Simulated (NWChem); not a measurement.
```json
[
 {"": "A", "SMILES": "C[Si](C)(C)Cl", "formula": "C3H9ClSi", "geometry optimised at": "PBE0/def2-SVP"},
 {"": "B", "SMILES": "C=CI", "formula": "C2H3I", "geometry optimised at": "PBE0/def2-SVP"},
 {"": "C", "SMILES": "FCBr", "formula": "CH2BrF", "geometry optimised at": "PBE0/def2-SVP"},
 {"": "D", "SMILES": "ClC(Cl)Br", "formula": "CHBrCl2", "geometry optimised at": "PBE0/def2-SVP"}
]
```

**Question.** Rank by dipole moment, lowest first, as NWChem gives it at TPSS/def2-TZVPD; def2 core potentials past Kr.

**Answer.** D (0.99 D), B (1.28 D), C (1.71 D), A (2.23 D)
